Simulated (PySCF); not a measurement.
Highest harmonic wavenumber (cm⁻¹) of eight silicon and germanium compounds: PBE-D3(BJ) beside PBE0-D3(BJ), computed with PySCF for isolated molecules in the bases named; differences from unrounded values. The eight are the first of their class met in an unordered collection, after screening for sound electronic states; none was chosen by its value. Each level has its own optimised geometry.

```json
[
 {"molecule": "C2H9ClOSi2, SMILES OCC[Si@H]([SiH3])Cl", "basis": "def2-SVP", "PBE0-D3(BJ)": "3901", "PBE-D3(BJ)": "?", "difference": "?"},
 {"molecule": "C₃H₁₀OSi₂, SMILES CC(=O)[SiH2]C[SiH3]", "basis": "def2-SVP", "PBE0-D3(BJ)": "3179", "PBE-D3(BJ)": "?", "difference": "?"},
 {"molecule": "1,3-azasiletidine (C2H7NSi), SMILES C1NC[SiH2]1", "basis": "def2-SVP", "PBE0-D3(BJ)": "3550", "PBE-D3(BJ)": "3405", "difference": "-145"},
 {"molecule": "FH6NOSi2, SMILES [Si@H](O)([SiH2]F)N", "basis": "def2-SVP", "PBE0-D3(BJ)": "3877", "PBE-D3(BJ)": "3691", "difference": "-187"},
 {"molecule": "CH5F3Si2, SMILES C[Si@H](F)[SiH](F)F", "basis": "def2-SVP", "PBE0-D3(BJ)": "3172", "PBE-D3(BJ)": "?", "difference": "?"},
 {"molecule": "C2H9NOSi, SMILES CO[Si@H](C)N", "basis": "def2-SVP", "PBE0-D3(BJ)": "3727", "PBE-D3(BJ)": "3594", "difference": "-133"},
 {"molecule": "C3H10OSi2, SMILES C([C@@H]([SiH2]O)[SiH3])=C", "basis": "def2-SVP", "PBE0-D3(BJ)": "3940", "PBE-D3(BJ)": "3768", "difference": "-171"},
 {"molecule": "N-(silylmethyl)propan-1-amine (C4H13NSi), SMILES CCCNC[SiH3]", "basis": "def2-SVP", "PBE0-D3(BJ)": "3558", "PBE-D3(BJ)": "3424", "difference": "-134"}
]
```

Question: What belongs in the gaps? (Estimate from the structure and the level; the computed values follow.)

Answer: 
- CH5F3Si2, SMILES C[Si@H](F)[SiH](F)F, PBE-D3(BJ): 3085
- CH5F3Si2, SMILES C[Si@H](F)[SiH](F)F, difference: -87
- C₃H₁₀OSi₂, SMILES CC(=O)[SiH2]C[SiH3], PBE-D3(BJ): 3087
- C₃H₁₀OSi₂, SMILES CC(=O)[SiH2]C[SiH3], difference: -92
- C2H9ClOSi2, SMILES OCC[Si@H]([SiH3])Cl, PBE-D3(BJ): 3724
- C2H9ClOSi2, SMILES OCC[Si@H]([SiH3])Cl, difference: -176

PBE-D3(BJ) lies below PBE0-D3(BJ) in 8 and above it in 0 of the eight; the mean signed difference is -141 and the largest -187 cm⁻¹.
